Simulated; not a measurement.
Values are calculated unless marked as measured or tabulated.
All-electron atom: neutral roentgenium in [Rn] 5f14 6d10 7s1 (a chosen configuration; the ground configuration is not known). Code: a radial shooting solver on a logarithmic mesh with Libxc functionals. Model: scalar-relativistic Kohn-Sham, r2SCAN, spin-polarised, spherical densities, finite nucleus; open shells are filled with parallel spins first (spin-orbit coupling, left out, can overturn this in heavy ions); meta-GGA in the generalised Kohn-Sham scheme; Fermi nuclear charge, rms radius 6.05 fm (estimated from 0.836 A^(1/3) + 0.57 fm).

X-ray form factor f0, the Fourier transform of the density (f0(0) = 111):

| sin(theta)/lambda (1/angstrom) | f0 (electrons) |
|---|---|
| 0.05 | 109.615 |
| 0.1 | 105.909 |
| 0.15 | 100.864 |
| 0.2 | 95.371 |
| 0.25 | 89.963 |
| 0.3 | 84.875 |
| 0.4 | 75.854 |
| 0.5 | 68.254 |
| 0.6 | 61.821 |
| 0.8 | 51.630 |
| 1 | 44.101 |
| 1.25 | 37.293 |
| 1.5 | 32.248 |
| 2 | 24.472 |

Time and hardware: the run behind this needed 0.3 s of wall time on one thread (processor not recorded).
